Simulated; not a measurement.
Results of a calculation; reference values are marked as such.
Excited configurations of Fm I: one electron is placed in a higher orbital outside [Rn] 5f12 7s1. The ground configuration is [Rn] 5f12 7s2. Level of theory: scalar-relativistic Kohn-Sham, PBE, spin-polarised, spherical densities, point nucleus; open shells are filled with parallel spins first (spin-orbit coupling, left out, can overturn this in heavy ions) (a radial shooting solver on a logarithmic mesh with Libxc functionals). Excitation = E - E(ground); binding = E(ion) - E, where the ion is the core of charge +1; n* = 1/sqrt(2 binding) in atomic units, and the quantum defect is n - n*.

outer orbital  excitation (eV)  binding (eV)  quantum defect  eigenvalue (eV)
6d                       2.964         3.531           4.037           -0.953
6f                       5.518         0.978           2.269           -0.473
7p                       2.893         3.602           5.056           -1.882
7d                       4.988         1.508           3.996           -0.786
7f                       5.803         0.692           2.566           -0.404

The Delta-SCF ionisation energy is 6.495 eV (NIST Atomic Spectra Database: 6.5 eV, semi-empirical). Self-interaction in the functional shifts the binding energies and quantum defects, so they are the method's values and not measured ones. Open shells are spherical and high-spin; term and fine-structure splittings are not resolved. Spin-orbit splitting is averaged out at the scalar-relativistic level.

Timing: 7 timed runs behind this needed 0.54 to 0.94 s of wall time each (median 0.6 s), on one thread (processor not recorded).
